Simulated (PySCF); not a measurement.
# Effect of structural changes

Computed, not measured: PySCF, TDDFT BHandHLYP/def2-SVPD circular dichroism and optical rotation, one conformer, gas phase. Geometry: GFN2-xTB.

Each molecule in one low-energy conformer. The parent is C=C1[C@@H](CC)[C@H]1[SiH2]O.

The molecule is flexible and this is one conformer; a measurement averages over conformers.

(1) How does the specific rotation at 589.3 nm (origin-invariant length gauge) change along this series?
- C=C1[C@@H](CC)[C@H]1[SiH2]O (base)
- C=C1[C@@H](CC)[C@@H]1[SiH2]O (diastereomer)

Results:

(1) 
| molecule | [α]589 (deg dm⁻¹ (g/mL)⁻¹) | S1 (eV) | R(S1), velocity form (10⁻⁴⁰ esu² cm²) |
| --- | --- | --- | --- |
| C=C1[C@@H](CC)[C@H]1[SiH2]O | -235.8 | 6.61 | -73.2 |
| C=C1[C@@H](CC)[C@@H]1[SiH2]O | +249.6 | 6.62 | +145.3 |

The specific rotation at 589.3 nm (origin-invariant length gauge) is lowest for C=C1[C@@H](CC)[C@H]1[SiH2]O and highest for C=C1[C@@H](CC)[C@@H]1[SiH2]O.

Timing: of two timed runs behind this (inputs of 20 atoms), the shorter needed 95 s of wall time and the longer 96 s, on one thread of Arm Neoverse V2. The hosts were shared with other jobs, which can slow a run.
